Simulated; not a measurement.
The mean radii <r> (bohr) of the occupied orbitals of an atom or ion are listed with their occupations. All-electron calculation, Dirac Kohn-Sham, LDA (Slater exchange, Perdew-Wang correlation), spin-unpolarised, spherical densities, point nucleus. Program: a radial shooting solver on a logarithmic mesh with Libxc functionals.

orbital  occ.      <r>
1s1/2       2  0.01063
2s1/2       2  0.04376
2p1/2       2  0.03452
2p3/2       4  0.04707
3s1/2       2   0.1154
3p1/2       2   0.1074
3p3/2       4   0.1298
3d3/2       4   0.1109
3d5/2       6   0.1171
4s1/2       2   0.2481
4p1/2       2   0.2445
4p3/2       4   0.2862
4d3/2       4   0.2782
4d5/2       6   0.2896
4f5/2       6   0.2697
4f7/2       8   0.2750
5s1/2       2   0.4957
5p1/2       2   0.5072
5p3/2       4   0.5921
5d3/2       4   0.6345
5d5/2       6   0.6616
6s1/2       2    1.053
6p1/2       2    1.147
6p3/2       4    1.408
5f5/2       6   0.8230
5f7/2       8   0.8457
7s1/2       2    2.895
6d3/2       4    2.125
6d5/2       1    2.351

Name the element and its charge. Open shells, if any, fill j = l - 1/2 first.

Answer. Z = 107, bohrium, charge 0: Bh in [Rn] 5f14 6d5 7s2. The 1s radius gives Z: for a bare nucleus <r> = (2 gamma + 1)/(2Z) with gamma = sqrt(1 - (Z/c)^2), 0.01051 bohr for Z = 107, and screening makes it slightly larger (0.01063 here). The occupations add up to 107, and the charge is Z minus that.

Timing: the run behind this needed 0.23 s on one thread (processor not recorded).
